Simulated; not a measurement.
Computed with an electronic-structure code on PBE0-D4/def2-TZVP structures; ΔE is electronic, products minus reactants. CCSD(T)/CBS adds triple-zeta CCSD(T) − MP2 to the extrapolated MP2 energy (def2 sets, frozen cores). This one scheme is used for every species. DFT in def2-TZVPP. HSE06 is defined as in plane-wave codes. Each species was taken in one conformer, which may not be the lowest.

`[F][AlH2]` + `[CH3][AlH][N]=C=O` → `O=C=[N][AlH][F]` + `[CH3][AlH2]`  (redistribution)

```tsv
level	ΔE (kcal/mol)
revPBE-D4	1.8
BLYP-D4	2.1
r2SCANh-D4	1.7
ωB97M-V	1.9
revPBE	1.9
HSE06	1.8
MP2/def2-SVP	1.6
CCSD/def2-TZVPP	1.7
```

Task: What does CCSD(T)/CBS give? (Estimate.)

Result: the program gave: +2.0 kcal/mol. The listed levels differ from it by -0.2, 0.1, -0.3, -0.1, -0.1, -0.2, -0.4, -0.3 kcal/mol.

Largest T1 diagnostic among the species: 0.016.

Leaving LDA and LC-ωPBE aside and taking each functional with its dispersion term where it has one, the values, not all of them listed here, spread over 0.4 kcal/mol, from r2SCAN0-D4 to BLYP-D4.

CCSD(T)/CBS has its own doubt, a few kJ/mol and more with outer-core shells, so smaller differences from it don't rank the levels.

Wall-clock times of runs on species here (4 to 9 atoms): BLYP-D4/def2-TZVPP single point (4 runs), 0.3 to 1.9 s each; PBE0-D4/def2-TZVP vibrational analysis (4 runs), 3 to 87 s each. They ran on 2 to 4 threads of AMD EPYC 7R13 or Arm Neoverse V2 (where recorded). Some hosts were shared, and the program was a development build.
